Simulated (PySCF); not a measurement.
**Correlation energy of Cl(2+) (chlorine, charge +2)**

[Ne] 3s1 3p4, high-spin 4P determinant (an excited configuration). Calculation: PySCF 2.14, in aug-cc-pwCVTZ; no relativity, point nucleus. Frozen: [Ne]; 5 electrons correlated.

```tsv
level	correlation energy (mhartree)
CCSD	-142.01
(T)	-8.05
CCSD(T)	-150.06
```

Diagnostics: T1 = 0.013, D1 = 0.0308, largest double amplitude 0.201.

A double-excitation amplitude exceeds 0.15, a sign of near-degeneracy.

Cost of the coupled-cluster step: roughly 12 core-seconds, for 5 correlated electrons.
